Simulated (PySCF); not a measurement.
C3H7O (SMILES [CH2]COC), doublet, geometry from GFN2-xTB.

PySCF was given this input:
```python
from pyscf import gto, scf

mol = gto.M(
    atom='''
O    -0.04888471   -0.67223206    0.06807397
C    -0.05570954    0.72754744   -0.05659302
C     1.22552848   -1.23619647   -0.08169678
C    -1.41454210    1.25589409    0.10965413
H     0.63394195    1.17647237    0.69219054
H     0.36058092    1.02033849   -1.04593889
H     1.10629343   -2.31142651    0.03364220
H     1.64551219   -1.02047035   -1.07312140
H     1.92143774   -0.86287170    0.68131421
H    -2.22288454    0.58182199    0.29733567
H    -1.58546504    2.31052188    0.04179988
''',
    basis='6-31g',
    spin=1,
    verbose=4,
)

mf = scf.UHF(mol)
mf.kernel()
mf.analyze()
```

Task: Predict the dipole moment from HF/6-31G (PySCF).

Result: 1.84 D

Task: Give the HOMO energy at the level HF/6-31G.

Result: -9.50 eV

Task: What <S^2> does HF/6-31G give?

Result: 0.763

Task: What is the computed total energy (HF/6-31G)?

Result: -192.3856 Eh

These values belong to the state on which the SCF converged, which isn't shown to be the lowest.
